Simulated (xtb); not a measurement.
CH$_{3}$Se, charge -1, singlet, from a rough starting geometry (a state made from the parent by changing its charge); xtb with GFN2-xTB.

xtb was given this input:
```
$ xtb mol.xyz --gfn 2 --chrg -1 --opt vtight --json

# file mol.xyz
5

C     -0.18920998    -0.01795880    -0.03216324
Se     1.79918275    -0.00805267     0.01693019
H     -0.53410065    -0.62472441    -0.84813049
H     -0.49063174     0.99669822    -0.14433040
H     -0.56545117    -0.37239715     0.97567047
```

It wrote (shortened):

```
   ID    Z sym.   atoms
    1    6 C      1
    2   34 Se     2
    3    1 H      3-5

           -------------------------------------------------
          |                Calculation Setup                |
           -------------------------------------------------

           -------------------------------------------------
          |                 G F N 2 - x T B                 |
           -------------------------------------------------

          ...................................................
          :                      SETUP                      :
          :.................................................:
          :  # basis functions                  17          :
          :  # atomic orbitals                  16          :
          :  # shells                            8          :
          :  # electrons                        14          :
          :  max. iterations                   250          :
          :  Hamiltonian                  GFN2-xTB          :
          :  restarted?                      false          :
          :  GBSA solvation                  false          :
          :  PC potential                    false          :
          :  electronic temp.          300.0000000     K    :
          :  accuracy                    1.0000000          :
          :  -> integral cutoff          0.2500000E+02      :
          :  -> integral neglect         0.1000000E-07      :
          :  -> SCF convergence          0.1000000E-05 Eh   :
          :  -> wf. convergence          0.1000000E-03 e    :
          :  Broyden damping             0.4000000          :
          :  net charge                         -1          :
          :  unpaired electrons                  0          :
          ...................................................

 iter      E             dE          RMSdq      gap      omega  full diag
   1     -6.9911903 -0.699119E+01  0.764E+00    5.95       0.0  T
   2     -7.1211006 -0.129910E+00  0.102E+01    4.48       1.0  T
   3     -7.1291456 -0.804507E-02  0.757E+00    4.57       1.0  T
   4     -7.1329581 -0.381247E-02  0.419E-01    4.64       1.0  T
   5     -7.1329561  0.206167E-05  0.255E-01    4.67       1.0  T
   6     -7.1329861 -0.300268E-04  0.724E-02    4.66       1.0  T
   7     -7.1329866 -0.548399E-06  0.260E-02    4.66       1.7  T
   8     -7.1329867 -0.656232E-07  0.340E-03    4.66      13.1  T
   9     -7.1329867 -0.770750E-08  0.716E-04    4.66      62.5  T
  10     -7.1329867 -0.908695E-11  0.314E-04    4.66     142.3  T

   *** convergence criteria satisfied after 10 iterations ***

         :::::::::::::::::::::::::::::::::::::::::::::::::::::
         ::                     SUMMARY                     ::
         :::::::::::::::::::::::::::::::::::::::::::::::::::::
         :: total energy              -7.077471673018 Eh    ::
         :: gradient norm              0.045485095706 Eh/a0 ::
         :: HOMO-LUMO gap              4.662190569466 eV    ::
         ::.................................................::
         :: SCC energy                -7.132986654794 Eh    ::
         :: -> isotropic ES            0.114982033012 Eh    ::
         :: -> anisotropic ES          0.003076722422 Eh    ::
         :: -> anisotropic XC          0.004326457025 Eh    ::
         :: -> dispersion             -0.001794169785 Eh    ::
         :: repulsion energy           0.055514981775 Eh    ::
         :: add. restraining           0.000000000000 Eh    ::
         :: total charge              -1.000000000000 e     ::
         :::::::::::::::::::::::::::::::::::::::::::::::::::::

      -----------------------------------------------------------
     |                   =====================                   |
     |                        A N C O P T                        |
     |                   =====================                   |
     |               Approximate Normal Coordinate               |
     |                Rational Function Optimizer                |
      -----------------------------------------------------------
      -----------------------------------------------------------
     |                   =====================                   |
     |                        A N C O P T                        |
     |                   =====================                   |
     |               Approximate Normal Coordinate               |
     |                Rational Function Optimizer                |
      -----------------------------------------------------------

          ...................................................
          :                      SETUP                      :
          :.................................................:
          :   optimization level         verytight          :
          :   max. optcycles                   200          :
          :   ANC micro-cycles                  20          :
          :   degrees of freedom                 9          :
          :.................................................:
          :   RF solver                   davidson          :
          :   write xtbopt.log                true          :
          :   linear?                        false          :
          :   energy convergence         0.1000000E-06 Eh   :
          :   grad. convergence          0.2000000E-03 Eh/α :
          :   maxmium RF displ.          1.0000000          :
          :   Hlow (freq-cutoff)         0.1000000E-01      :
          :   Hmax (freq-cutoff)         5.0000000          :
          :   S6 in model hess.         20.0000000          :
          ...................................................

generating ANC from exact Hessian ...
Using Lindh-Hessian (1995)
 Shifting diagonal of input Hessian by    0.0000000000000000
 Lowest  eigenvalues of input Hessian
    0.000000    0.000000    0.000000    0.000000    0.000000    0.000000
    0.023595    0.030215    0.078843    0.106762    0.132472    0.301913
[...]
 * total energy  :    -7.0774717 Eh     change       -0.2494183E-10 Eh
 * total energy  :    -7.0795580 Eh     change       -0.2086287E-02 Eh
 * total energy  :    -7.0797908 Eh     change       -0.2328095E-03 Eh
 * total energy  :    -7.0798914 Eh     change       -0.1006693E-03 Eh
 * total energy  :    -7.0798677 Eh     change        0.2376050E-04 Eh
 * total energy  :    -7.0798988 Eh     change       -0.3110211E-04 Eh
 * total energy  :    -7.0799011 Eh     change       -0.2314381E-05 Eh
 * total energy  :    -7.0799024 Eh     change       -0.1341378E-05 Eh
 * total energy  :    -7.0799025 Eh     change       -0.5819171E-07 Eh
   *** GEOMETRY OPTIMIZATION CONVERGED AFTER 9 ITERATIONS ***
[...]
          :  restarted?                      false          :
          :  GBSA solvation                  false          :
          :  PC potential                    false          :
          :  electronic temp.          300.0000000     K    :
          :  accuracy                    1.0000000          :
          :  -> integral cutoff          0.2500000E+02      :
          :  -> integral neglect         0.1000000E-07      :
          :  -> SCF convergence          0.1000000E-05 Eh   :
          :  -> wf. convergence          0.1000000E-03 e    :
          :  Broyden damping             0.4000000          :
          :  net charge                         -1          :
          :  unpaired electrons                  0          :
          ...................................................

 iter      E             dE          RMSdq      gap      omega  full diag
   1     -7.1366380 -0.713664E+01  0.126E-05    5.07       0.0  T
   2     -7.1366380 -0.888178E-14  0.887E-06    5.07    5039.7  T
   3     -7.1366380 -0.888178E-14  0.375E-06    5.07   11934.8  T

   *** convergence criteria satisfied after 3 iterations ***

         :::::::::::::::::::::::::::::::::::::::::::::::::::::
         ::                     SUMMARY                     ::
         :::::::::::::::::::::::::::::::::::::::::::::::::::::
         :: total energy              -7.079902494797 Eh    ::
         :: gradient norm              0.000136999763 Eh/a0 ::
         :: HOMO-LUMO gap              5.066013647943 eV    ::
         ::.................................................::
         :: SCC energy                -7.136637950415 Eh    ::
         :: -> isotropic ES            0.114063743787 Eh    ::
         :: -> anisotropic ES          0.002558276239 Eh    ::
         :: -> anisotropic XC          0.003983805620 Eh    ::
         :: -> dispersion             -0.001807984118 Eh    ::
         :: repulsion energy           0.056735455618 Eh    ::
         :: add. restraining           0.000000000000 Eh    ::
         :: total charge              -1.000000000000 e     ::
         :::::::::::::::::::::::::::::::::::::::::::::::::::::

           -------------------------------------------------
          |                Property Printout                |
           -------------------------------------------------

    * Orbital Energies and Occupations

         #    Occupation            Energy/Eh            Energy/eV
      -------------------------------------------------------------
         1        2.0000           -0.5101960             -13.8831
         2        2.0000           -0.4254396             -11.5768
         3        2.0000           -0.3254220              -8.8552
         4        2.0000           -0.3254204              -8.8551
         5        2.0000           -0.2706421              -7.3645
         6        2.0000           -0.1791205              -4.8741
         7        2.0000           -0.1791128              -4.8739 (HOMO)
         8                          0.0070598               0.1921 (LUMO)
         9                          0.2074080               5.6439
        10                          0.2074317               5.6445
        11                          0.2700079               7.3473
        12                          0.2700327               7.3480
        13                          0.3108000               8.4573
        14                          0.3848933              10.4735
        15                          0.3850541              10.4779
        16                          0.6113015              16.6344
      -------------------------------------------------------------
                  HL-Gap            0.1861726 Eh            5.0660 eV
             Fermi-level           -0.0860265 Eh           -2.3409 eV

     #   Z          covCN         q      C6AA      α(0)
     1   6 C        3.743     0.082    19.293     6.266
     2  34 Se       0.969    -1.070   264.735    28.514
     3   1 H        0.925    -0.004     3.123     2.764
     4   1 H        0.925    -0.004     3.124     2.764
     5   1 H        0.925    -0.004     3.125     2.764

 Mol. C6AA /au·bohr⁶  :        670.446767
 Mol. C8AA /au·bohr⁸  :      31999.110288
 Mol. α(0) /au        :         43.072140

Wiberg/Mayer (AO) data.
largest (>0.10) Wiberg bond orders for each atom

 ---------------------------------------------------------------------------
     #   Z sym  total        # sym  WBO       # sym  WBO       # sym  WBO
 ---------------------------------------------------------------------------
     1   6 C    3.987 --     2 Se   1.017     3 H    0.990     4 H    0.990
                             5 H    0.990
     2  34 Se   1.047 --     1 C    1.017
     3   1 H    1.000 --     1 C    0.990
     4   1 H    1.000 --     1 C    0.990
     5   1 H    1.000 --     1 C    0.990
 ---------------------------------------------------------------------------

Topologies differ in total number of bonds
Writing topology from bond orders to xtbtopo.mol

molecular dipole:
                 x           y           z       tot (Debye)
 q only:       -3.595       0.053      -0.038
   full:       -4.188       0.060      -0.046      10.648
molecular quadrupole (traceless):
                xx          xy          yy          xz          yz          zz
 q only:      -11.947       0.267       5.973      -0.184       0.003       5.975
  q+dip:      -16.406       0.355       8.202      -0.268       0.004       8.204
   full:      -14.713       0.325       7.355      -0.232       0.004       7.358

optimized geometry written to: xtbopt.xyz

           -------------------------------------------------
          | TOTAL ENERGY               -7.079902494797 Eh   |
          | GRADIENT NORM               0.000136999763 Eh/α |
          | HOMO-LUMO GAP               5.066013647943 eV   |
           -------------------------------------------------

normal termination of xtb
```
